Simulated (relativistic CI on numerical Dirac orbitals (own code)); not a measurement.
## Line list: Electric-dipole lines, Fm LXXXII

These numbers are calculated, not measured: Dirac-Coulomb-Breit CI, orbitals from a KLI potential per configuration, model QED, unscaled Slater integrals (own radial code, finite nucleus).

Configuration list (outside the closed core [Ne]): 3s²3p⁶3d, 3s²3p⁵3d², 3s3p⁶3d², 3s²3p⁶4s, 3s²3p⁶4p, 3s²3p⁶4d, 3s²3p⁵3d4s, 3s²3p⁶4f, 3s²3p⁵3d4p, 3p⁶3d³, 3p⁵3d⁴, 3p⁵3d³4s. Double excitations out of closed p, d and f shells are left out; levels of such configurations are missing from the list, as are those of other unlisted configurations, and high levels can miss mixing partners. These lack a partner that the ground configuration has and come out too high: 3s²3p⁵3d4p.

| λ vac (Å) | Lower | Upper | A (s⁻¹) | log gf | S velocity/length |
| --- | --- | --- | --- | --- | --- |
| 2.2964 | 3s²3p⁶3d ²D3/2 [1] | 3s²3p⁶4f ²F°5/2 [142] | 7.63e+14 | 0.56 | 0.96 |
| 2.4143 | 3s²3p⁶3d ²D5/2 [2] | 3s²3p⁶4f ²F°7/2 [144] | 7.79e+14 | 0.74 | 0.96 |
| 2.6927 | 3s²3p⁶3d ²D5/2 [2] | 3s²3p⁵3d4s ²D°5/2 [86] | 1.13e+14 | -0.13 | 0.96 |
| 2.6984 | 3s²3p⁶3d ²D3/2 [1] | 3s²3p⁵3d4s ²D°3/2 [72] | 1.40e+14 | -0.22 | 0.96 |
| 2.6998 | 3s²3p⁶3d ²D3/2 [1] | 3s²3p⁵3d4s ²F°5/2 [71] | 8.31e+13 | -0.26 | 0.96 |
| 2.7067 | 3s²3p⁶3d ²D5/2 [2] | 3s²3p⁵3d4s ²F°7/2 [82] | 1.18e+14 | 0.02 | 0.96 |
| 6.1830 | 3s²3p⁶3d ²D3/2 [1] | 3s²3p⁵3d² ²D°3/2 [34] | 7.49e+13 | 0.23 | 0.90 |
| 6.1956 | 3s²3p⁶3d ²D5/2 [2] | 3s²3p⁵3d² ²P°3/2 [43] | 4.95e+13 | 0.06 | 0.90 |
| 6.2250 | 3s²3p⁶3d ²D5/2 [2] | 3s²3p⁵3d² ²F°7/2 [42] | 4.53e+13 | 0.32 | 0.91 |
| 6.2434 | 3s²3p⁶3d ²D5/2 [2] | 3s²3p⁵3d² ²D°5/2 [40] | 4.81e+13 | 0.23 | 0.90 |
| 6.4290 | 3s²3p⁵3d² ²H°11/2 [12] | 3s3p⁶3d² ²G9/2 [54] | 4.84e+13 | 0.48 | 0.96 |
| 6.4463 | 3s²3p⁵3d² ²G°7/2 [6] | 3s3p⁶3d² ⁴F5/2 [44] | 5.32e+13 | 0.30 | 0.96 |
| 6.4505 | 3s²3p⁵3d² ⁴G°11/2 [23] | 3s3p⁶3d² ⁴F9/2 [59] | 4.79e+13 | 0.48 | 0.96 |
| 6.4574 | 3s²3p⁵3d² ⁴D°3/2 [3] | 3s3p⁶3d² ⁴F3/2 [41] | 2.98e+13 | -0.13 | 0.96 |
| 6.4579 | 3s²3p⁵3d² ⁴G°9/2 [9] | 3s3p⁶3d² ⁴F7/2 [50] | 4.75e+13 | 0.38 | 0.96 |
| 6.4623 | 3s²3p⁵3d² ⁴F°7/2 [10] | 3s3p⁶3d² ⁴F5/2 [52] | 3.16e+13 | 0.07 | 0.97 |
| 16.096 | 3s²3p⁶3d ²D5/2 [2] | 3s²3p⁵3d² ²P°3/2 [31] | 4.50e+12 | -0.16 | 0.78 |
| 16.148 | 3s²3p⁶3d ²D5/2 [2] | 3s²3p⁵3d² ²D°5/2 [30] | 5.72e+12 | 0.13 | 0.79 |
| 16.198 | 3s²3p⁶3d ²D3/2 [1] | 3s²3p⁵3d² ²F°5/2 [21] | 4.87e+12 | 0.06 | 0.80 |
| 16.359 | 3s²3p⁶3d ²D3/2 [1] | 3s²3p⁵3d² ²D°3/2 [20] | 4.30e+12 | -0.16 | 0.78 |

Terms are leading LS components. Brackets give the number of a level in order of energy, since labels repeat. The list gives strong lines, with weight on those to low levels, among the lowest 200 of 570 levels, so that lines to higher ones, which can be the strongest, are missing. Levels whose partners in the same complex of configurations lie outside the list can be far off, and so can their lines. Rates are taken at the computed energies, electric ones in the length gauge. A velocity-to-length ratio far from 1 marks an uncertain rate.

At this charge energies of transitions that change n are usually good to better than 1 %, and those within a shell (Δn = 0) to a few per cent.

LS names give the leading component of a level, which can be under half, so a name can repeat, a term be missing and a line seem to break the LS rules.

Run time: the calculation behind this took 0.82 s on one thread of Arm Neoverse N1. The host was shared with other jobs, which can slow a run.
